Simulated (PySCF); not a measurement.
Compound: C2H9NSSi.
Bonds: C1–N2, N2–Si3, Si3–S4, S4–C5. Hydrogens: H6, H7, H8 on C1; H9 on N2; H10, H11 on Si3; H12, H13, H14 on C5.

Method: PBE0-D3(BJ)/def2-SVP geometry optimisation, gas phase (PySCF); density fitting, grid level 1; the optimiser is geomeTRIC in internal coordinates, started from a GFN2-xTB structure with every atom displaced at random (about 0.01 Å).

Step 0: E = -22404.8980 eV
```
atom  x, y, z in Å  |  force x, y, z in eV/Å
C1      2.0513   -0.5246    0.4814   -1.502   1.641  -0.528
N2      0.7499   -0.3255   -0.1792    1.205   0.338   1.081
Si3     0.0795    1.2184   -0.5439   -0.218  -0.710   0.630
S4     -1.7911    0.8604   -1.4124   -0.962  -0.132  -0.415
C5     -2.6629    0.0381   -0.0218   -0.188   1.533  -0.241
H6      2.8659   -0.4454   -0.2274    0.737  -0.140  -0.353
H7      2.0697   -1.4651    0.9871    0.173  -0.988   0.623
H8      2.1745    0.2961    1.2077    0.160  -0.213   0.171
H9      0.5458   -1.0767   -0.7895   -0.446  -0.820  -0.946
H10    -0.0774    1.9025    0.7539    0.134   0.371   0.295
H11     0.7611    2.0580   -1.5139    0.465   0.525  -0.532
H12    -2.7366    0.7447    0.8221   -0.070  -0.156  -0.059
H13    -2.1276   -0.8241    0.2784    0.727  -1.236   0.463
H14    -3.6649   -0.2375   -0.3500   -0.216  -0.014  -0.189
```

Step 1: E = -22405.0803 eV
```
atom  x, y, z in Å  |  force x, y, z in eV/Å
C1      2.0246   -0.5078    0.4938    0.135  -0.363  -0.004
N2      0.7939   -0.3335   -0.2343   -0.249  -0.130  -0.147
Si3     0.0578    1.1971   -0.5593    0.103   0.196  -0.150
S4     -1.8788    0.8864   -1.4144    0.137   0.021   0.093
C5     -2.6747    0.0531   -0.0048    0.046  -0.364   0.067
H6      2.9273   -0.4403   -0.1479   -0.017   0.001   0.099
H7      2.0562   -1.4921    1.0095   -0.014   0.251  -0.107
H8      2.1212    0.2629    1.2724   -0.026   0.054   0.042
H9      0.5912   -1.0726   -0.9079    0.090   0.173   0.146
H10     0.0158    1.9689    0.7242   -0.026  -0.089   0.022
H11     0.7595    2.0691   -1.5623   -0.059  -0.058  -0.019
H12    -2.7624    0.7243    0.8592   -0.020   0.058   0.027
H13    -2.1127   -0.8523    0.2945   -0.125   0.236  -0.084
H14    -3.6817   -0.2440   -0.3304    0.024   0.013   0.016
```

Question: Estimate the geometry and energy of step 2. (The exact step hangs on the optimiser's Hessian estimate; all steps are aligned on step 1, rigid shifts and turns removed.)

Answer: E = -22405.0929 eV, largest force 0.097 eV/Å
```
atom  x, y, z in Å  |  force x, y, z in eV/Å
C1      2.0048   -0.5195    0.4988   -0.017  -0.023   0.065
N2      0.7915   -0.3128   -0.2547   -0.010  -0.069  -0.050
Si3     0.0677    1.2220   -0.5845    0.045   0.085  -0.001
S4     -1.8770    0.8929   -1.4035   -0.001   0.002   0.038
C5     -2.6550    0.0399    0.0089    0.012  -0.066   0.032
H6      2.9307   -0.4618   -0.1064   -0.019   0.012  -0.003
H7      2.0026   -1.4999    1.0068   -0.015   0.033  -0.015
H8      2.0875    0.2449    1.2879    0.004   0.004   0.008
H9      0.5925   -1.0432   -0.9314    0.027   0.008  -0.012
H10     0.0286    1.9773    0.7070    0.016  -0.021   0.015
H11     0.7505    2.0899   -1.6002   -0.041  -0.034  -0.026
H12    -2.7529    0.7121    0.8733   -0.008   0.011  -0.015
H13    -2.0770   -0.8482    0.3024    0.002   0.045  -0.018
H14    -3.6572   -0.2744   -0.3121    0.005   0.012  -0.017
```

The energy changes by -0.0127 eV. The first-order estimate −F·Δx gives -0.0200 eV and the mean of the old and new forces, exact on a quadratic surface, -0.0126 eV. The step makes an angle of 80° with the force vector and moves no atom by more than 0.054 Å.

What follows is the cost of the whole optimisation. On an Arm Neoverse N1 with one thread, shared host, this took 2.1 min and 0.52 GiB of memory at its peak.
